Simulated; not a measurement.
Results of a calculation; reference values are marked as such.
Problem. The table gives one normalised radial function P(r) = r R(r) of Md2+ in [Rn] 5f13 (r in bohr). Code: a radial shooting solver on a logarithmic mesh with Libxc functionals. Model: scalar-relativistic Kohn-Sham, PBE, spin-polarised, spherical densities, finite nucleus; open shells are filled with parallel spins first (spin-orbit coupling, left out, can overturn this in heavy ions); Fermi nuclear charge, rms radius 5.89 fm (estimated from 0.836 A^(1/3) + 0.57 fm); hard spherical wall at 12 bohr.

r,P
0.0005855,0.0014
0.0007998,0.0022
0.001093,0.0036
0.001505,0.0060
0.002056,0.0097
0.002809,0.0156
0.003868,0.0251
0.005284,0.0393
0.007219,0.0602
0.009941,0.0897
0.01358,0.1250
0.01855,0.1596
0.02555,0.1765
0.03491,0.1464
0.04769,0.0449
0.06567,-0.1182
0.08972,-0.2359
0.1226,-0.1622
0.1688,0.1310
0.2306,0.3339
0.315,0.1037
0.4338,-0.3818
0.5927,-0.4127
0.8097,0.1875
1.115,0.8146
1.523,0.9124
2.081,0.6033
2.866,0.2454
3.915,0.0603
5.349,0.0074
7.366,0.0003
10.06,0.0000

Which n and l does it have? It may be an empty orbital.

Solution. n = 6, l = 1: the number of nodes gives n - l - 1 = 4, the rise at small r (about r^(l+1), flatter next to the nucleus through relativity) gives l, and the extent must fit the shell. The curve is that of 6p up; the table hardly tells the two spins apart. 6p up: eigenvalue -40.382 eV, 4 radial nodes at r = 0.0524, 0.149, 0.337, 0.747 bohr, <r> = 1.57 bohr, 90 % of the charge inside 2.28 bohr.

The calculation behind this took 0.28 s (wall time) on one thread (processor not recorded).
